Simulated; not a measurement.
Z-matrix (Å, degrees):
```
C
Si 1 1.872
H 1 1.094 2 109.4
H 1 1.092 2 111.1 3 118.9
H 1 1.092 2 111.1 3 -119.6
S 2 2.267 1 109.1 3 176.8
Al 2 2.383 1 130.5 3 -105.3
H 2 1.490 1 110.1 3 68.0
H 6 1.345 2 94.6 1 46.3
O 7 1.703 2 117.1 1 163.3
H 7 1.587 2 120.1 1 -14.7
H 10 0.955 7 122.7 2 161.4
```

Charge 0, multiplicity 1.

Task: List the PBE/def2-TZVPP orbital energies in eV. (Best estimate.)

Result: the program gave: Occupied: -2396.19, -1779.79, -1506.25, -509.44, -268.97, -209.14, -155.28, -155.17, -155.09, -137.51, -106.51, -94.34, -94.21, -94.16, -68.57, -68.42, -68.40, -23.79, -18.59, -17.52, -12.63, -11.82, -10.42, -10.29, -10.20, -9.28, -8.21, -8.13, -7.48, -7.29, -6.72, -5.63. Lowest empty: -1.09, -1.04, -0.68, -0.43, -0.02, 0.45, 1.15, 1.55.
